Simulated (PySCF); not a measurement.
# Telling isomers of C$_{6}$H$_{9}$FN$_{2}$Si apart by NMR

Calculated, not measured (PySCF): σ from GIAO-PBE0/pcSseg-1, GFN2-xTB structure. A single conformation, in vacuum, fast rotation and ring inversion assumed for equivalent nuclei, non-relativistic Hamiltonian.

Chemical shifts δ = σref − σ; 1H (31.72 ppm) and 13C (186.93 ppm) against TMS, all at this level. Splittings of carbon signals by F and P are missing where no couplings were computed. Where no couplings were computed, multiplicities follow the n + 1 count of equivalent neighbours, and m marks all less simple cases (inequivalent or close neighbours, rings, F or P nearby). Shifts are as computed. Against solution values, carbons near 30 ppm lie about +3 ppm off and those near 130 ppm about +5 ppm. Of 1309 compounds with measured shifts, 239 miss one by over three times the rms of a fit or turn the order of signals round; such compounds aren't used in these exercises. OH and NH positions are gas-phase values without hydrogen bonding to other molecules.

(1) Tabulate the signals of `C=C(n1cccc1)[Si@@H](N)F`, `N#C[C@@H]1CCN[SiH2]/C1=C/F`, `C=CCn1nc(F)cc1[SiH3]`, `CN[Si@H](F)c1ccccn1`, `Fc1cc([SiH3])n(C2CC2)n1` and their relative energies.

(2) What is the quickest way to tell C=C(n1cccc1)[Si@@H](N)F from C=CCn1nc(F)cc1[SiH3]?

(3) What is the quickest way to tell N#C[C@@H]1CCN[SiH2]/C1=C/F from C=CCn1nc(F)cc1[SiH3]?

(4) What is the quickest way to tell N#C[C@@H]1CCN[SiH2]/C1=C/F from Fc1cc([SiH3])n(C2CC2)n1?

Answers

(1) 
| SMILES | carbon types | δC | δH | E rel. (kcal/mol) |
| --- | --- | --- | --- | --- |
| C=C(n1cccc1)[Si@@H](N)F | 1×C 4×CH 1×CH2 | 150.1, 121.0, 116.8, 116.6 | 6.73 (m, 2H), 6.52 (m, 2H), 6.00 (m, 1H), 5.76 (m, 1H), 5.48 (m, 1H), 1.05 (br s, 2H) | 14.6 |
| N#C[C@@H]1CCN[SiH2]/C1=C/F | 2×C 2×CH 2×CH2 | 160.5, 123.5, 113.8, 42.4, 35.9, 25.6 | 6.76 (m, 1H), 5.49 (m, 1H), 4.83 (m, 1H), 4.27 (m, 1H), 3.94 (m, 1H), 3.13 (m, 1H), 1.89 (m, 1H), 1.76 (m, 1H), 0.29 (br s, 1H) | 65.7 |
| C=CCn1nc(F)cc1[SiH3] | 2×C 2×CH 2×CH2 | 173.1, 143.7, 135.9, 126.3, 108.1, 59.9 | 6.21 (m, 1H), 6.19 (m, 1H), 5.63 (m, 1H), 5.59 (m, 1H), 4.84 (d, 2H), 4.47 (s, 3H) | 86.1 |
| CN[Si@H](F)c1ccccn1 | 1×C 4×CH 1×CH3 | 167.4, 154.9, 140.3, 135.7, 129.2, 29.7 | 8.96 (d, 1H), 7.94 (m, 1H), 7.85 (m, 1H), 7.42 (m, 1H), 5.49 (m, 1H), 3.03 (s, 3H), 2.29 (br s, 1H) | 0.0 |
| Fc1cc([SiH3])n(C2CC2)n1 | 2×C 2×CH 2×CH2 | 173.3, 134.9, 105.3, 35.6, 10.5 | 5.97 (m, 1H), 4.53 (s, 3H), 3.20 (m, 1H), 1.54 (m, 2H), 0.92 (m, 2H) | 87.6 |

Energies are electronic energies at PBE0/pcSseg-1 on these geometries, without zero-point or thermal terms, each for the one conformer computed, which needn't be the lowest.

(2) Count the carbon signals: 4 against 6. The first has a fully substituted alkene carbon (C) at 150.1 ppm, the second an allylic sp3 CH2 bonded to N at 59.9 ppm. Their most deshielded carbons lie at 150.1 and 173.1 ppm. In the proton spectra the most deshielded non-exchanging signals are 6.73 (m, 2H) and 6.21 (m, 1H).

(3) Both give the same number of carbon signals, with the same numbers of each carbon type, so the positions decide. The first has an allylic sp3 CH at 25.6 ppm, the second a terminal =CH2 carbon at 126.3 ppm. Their most deshielded carbons lie at 160.5 and 173.1 ppm. In the proton spectra the most deshielded non-exchanging signals are 6.76 (m, 1H) and 6.21 (m, 1H).

(4) Count the carbon signals: 6 against 5. The first has an alkene CH at 160.5 ppm, the second an aromatic CH at 105.3 ppm. Their most deshielded carbons lie at 160.5 and 173.3 ppm. In the proton spectra the most deshielded non-exchanging signals are 6.76 (m, 1H) and 5.97 (m, 1H).

Time and hardware: 5 timed runs behind this (PBE0/pcSseg-1 NMR shielding; inputs of 19 atoms) took 47 to 86 s of wall time each (median 55 s), on one thread of various Arm Neoverse processors. The hosts were shared, so the times are rough.
